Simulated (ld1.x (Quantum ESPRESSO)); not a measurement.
# Md (Z = 101): PAW pseudisation with PW91, scalar-relativistic reference atom.

* Element: Md (Z = 101)
* Generator: ld1.x (Quantum ESPRESSO) 7.5
* Type: PAW
* Functional: PW91
* Relativity: scalar-relativistic
* Frozen core: [Xe] 4f14 5d10
* Valence charge: 23
* Reference configuration: 5f13 6s2 6p6 6d0 7s1 7p0 (charge +1)
* Partial waves: 6s (bound): rcut 1.60, rcutus 1.95 bohr; 7s (bound): rcut 1.60, rcutus 1.95 bohr; 6p (bound): rcut 2.15, rcutus 2.25 bohr; 7p (bound, empty): rcut 2.15, rcutus 2.25 bohr; 6d (bound, empty): rcut 1.80, rcutus 2.40 bohr; 6d channel at 2.55 Ry: rcut 1.80, rcutus 2.40 bohr; 5f (bound): rcut 1.20, rcutus 1.45 bohr; 5f channel at -0.4 Ry: rcut 1.20, rcutus 1.45 bohr
* Local potential: all-electron potential smoothed inside 1.80 bohr (lloc = -1)
* Core correction: a·sin(br)/r model core, default radius (ld1.x builds one for every PAW set, though the input has nlcc=.false.)
* Augmentation charge: GAUSS, radius 1.00 bohr

All-electron outer shells of the reference configuration (PW91, scalar-relativistic, ld1.x):

```
shell  level (eV)  outermost node (bohr)  outermost maximum (bohr)
   5p     -299.17                   0.35                      0.60
   5d     -148.48                   0.37                      0.67
   6s      -69.06                   0.65                      1.12
   6p      -32.28                   0.75                      1.38
   5f      -12.37                   0.36                      0.81
   7s       -9.71                   1.47                      2.96
   6d       -6.15                   0.89                      2.22
   7p       -5.18                   1.93                      4.31
```

Is the overlap operator S = 1 + Σ q|β⟩⟨β| positive definite (Bessel basis up to 400 Ry)?

No: its lowest eigenvalue is -0.003, in the s channel, so the generalised eigenproblem breaks down once the basis is large enough.

Its largest configuration-test error is +7.2 meV (5f13 6s2 6p6 6d0 7s2 7p0). Test run stopped at test 3 of 7 (negative rho).

The ghost test of this file was not conclusive. Its overlap operator is not positive definite in a basis up to 400 Ry (lowest eigenvalue s -0.0030), so the file is unfit for use: the generalised eigenproblem breaks down once the basis is large enough, and its test numbers describe a broken file.

Time and hardware: the run behind this took 7.6 s on one thread (processor not recorded).
